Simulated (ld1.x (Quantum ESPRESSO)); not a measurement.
Building the TM potential for Fr (PBE, fully relativistic).

- Element: Fr (Z = 87)
- Generator: ld1.x (Quantum ESPRESSO) 7.5
- Type: norm-conserving Troullier–Martins (Kleinman–Bylander form)
- Functional: PBE
- Relativity: fully relativistic
- Frozen core: [Rn]
- Valence charge: 1
- Reference configuration: 7s1 7p0
- Partial waves: 7p (bound, empty): rc 3.80 bohr; 6d channel at -0.15 Ry: rc 3.80 bohr; 7s (bound): rc 4.20 bohr
- Local potential: the s channel
- Core correction: a·sin(br)/r model core inside 3.55 bohr

Open shells are filled in proportion to 2j + 1 (rel_dist='average').

Results:

```
Cutoffs needed           : 6 Ry and 6 Ry (the cutoffs (Ry, on a coarse ladder) from which the occupation-weighted sum of valence levels, in a spherical-Bessel basis at the reference potential, stays within 10 and 1 mRy of its value at 400 Ry) The cutoffs count occupied waves only; the empty 7p level needs 18 Ry at the loose tolerance.
Ghost test               : ghost states, extra bound levels that the all-electron valence spectrum of the same l lacks: p1/2 at -37.5 eV, p3/2 at -14.2 eV; a true bound ghost makes a file unfit for plane-wave use (spherical-Bessel basis up to 400 Ry, 20 bohr box)
Largest excitation error : -8.8 meV (all-electron minus pseudo) for 7s0 7p1, out of 2 test configurations
```

Generation and tests took about 1.9 s on one core of a shared server CPU.
